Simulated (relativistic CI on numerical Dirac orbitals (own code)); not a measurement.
**Pu XCII: what numerical and physical settings do to a radial Dirac CI calculation**

Reference input:

```
atom Pu  Z=94  charge=91  electrons=3
nucleus A=244  rms_radius_fm=5.8948
hamiltonian dirac-coulomb  breit=on  qed=on  c_scale=1
orbitals kli  potential=per-configuration
slater_scale 1
correlation none
mixing on
grid step=0.0125 r_max=2
scf mixing=0.4 start=green max_iterations=150 tolerance=2e-08 node_fill=0.05
configurations
  [He] 2s
end
```

Computed lowest total energy -11376.08208 Ha, 7 SCF steps. Runs with settings changed; * marks those that are bad on purpose:

```
                                        Changed    Outcome  Lowest level   ΔE (Ha)  First excitation (cm⁻¹)  SCF steps                                          Message
QED terms off, Slater scale 0.6, SCF mixing 0.1  converged      2s ²S1/2     -22.9                                   7                                                 
            SCF tolerance 1e-05, grid step 0.02  converged      2s ²S1/2  3.58e-05                                   5                                                 
                               Slater scale 2 *  converged      2s ²S1/2         0                                   7                                                 
            configuration list: no such shell *    refused                                                           0  configuration [He] 2d: l must be smaller than n
```
